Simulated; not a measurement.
Reaction (formal exchange of groups at a C–O bond): `O/[C]([AlH2])=C\Cl` + `BO` → `OB/[C]([AlH2])=C\Cl` + H₂O

Calculated with an electronic-structure code (gas phase, PBE0-D4/def2-TZVP geometries, no zero-point term in ΔE). CBS: MP2 limit from def2 TZ/QZ plus the TZ coupled-cluster correction, frozen cores. This one scheme is used for every species. Double bonds are as drawn, so ΔE can hold a change between cis and trans. DFT in def2-TZVPP. One conformer a species, not always the lowest.

`O/[C]([AlH2])=C\Cl`:

Cartesian coordinates in Å:
```
O 1.352 -0.791 0.720
C 0.301 -0.142 0.173
Al -0.898 -1.049 -1.078
C 0.015 1.138 0.445
Cl 0.985 2.073 1.535
H 1.824 -0.182 1.308
H -0.674 -2.560 -1.485
H -2.083 -0.158 -1.634
H -0.821 1.671 0.017
```

`BO`:

Z-matrix (Å, degrees):
```
B
O 1 1.348
H 1 1.196 2 116.8
H 1 1.202 2 120.7 3 -180.0
H 2 0.961 1 113.5 3 180.0
```

`OB/[C]([AlH2])=C\Cl`:

Cartesian coordinates in Å:
```
O 1.446 -1.666 -0.129
B 0.160 -1.301 -0.362
C -0.263 0.128 0.057
Al 0.833 1.702 -0.278
C -1.399 0.411 0.693
Cl -2.563 -0.770 1.215
H 1.649 -2.553 -0.434
H -0.586 -2.059 -0.923
H 2.182 1.623 -1.102
H 0.269 3.079 0.279
H -1.727 1.406 0.983
```

H₂O:

Cartesian coordinates in Å:
```
O -0.208 -0.296 0.144
H -0.056 -0.083 -0.780
H 0.264 0.379 0.636
```

Q: Is it downhill or uphill in electronic energy at CCSD(T)/CBS, and by how much? (Best estimate.)

A: Computed: Downhill: ΔE = -0.92 eV.

Q: What do these levels give: ωB97M-V, PBE, PBE0, HF/def2-TZVPP, CCSD/def2-TZVPP, HF/CBS(def2)? (Best estimate.)

A: the program gave: ωB97M-V -0.84, PBE -0.76, PBE0 -0.81, HF/def2-TZVPP -0.79, CCSD/def2-TZVPP -0.89, HF/CBS(def2) -0.79 eV.

Largest T1 diagnostic among the species: 0.014.

From PBE to PBE0 (25 % exact exchange), in def2-TZVPP and without D4, ΔE moves by −0.05 eV. In def2-TZVPP, CCSD(T) changes the Hartree–Fock value by −0.10 eV (the triples alone add −0.00 eV) and MP2 changes it by −0.18 eV.

Wall times of runs on species here (3 to 11 atoms): B97M-V/def2-TZVPP single point (2 runs), 0.55 to 2.5 s each on 2 threads; wB97M-V/def2-TZVPP single point (4 runs), 0.55 to 15 s each on 2 to 4 threads; PBE0-D4/def2-TZVP vibrational analysis (2 runs), 0.8 to 13 s each on 2 threads; CCSD(T)/def2-TZVPP single point (4 runs), 0.3 s to 4.1 min each on 2 to 4 threads. The processor was Arm Neoverse V2 (where recorded). Some hosts were shared with other jobs. The program was a development build.
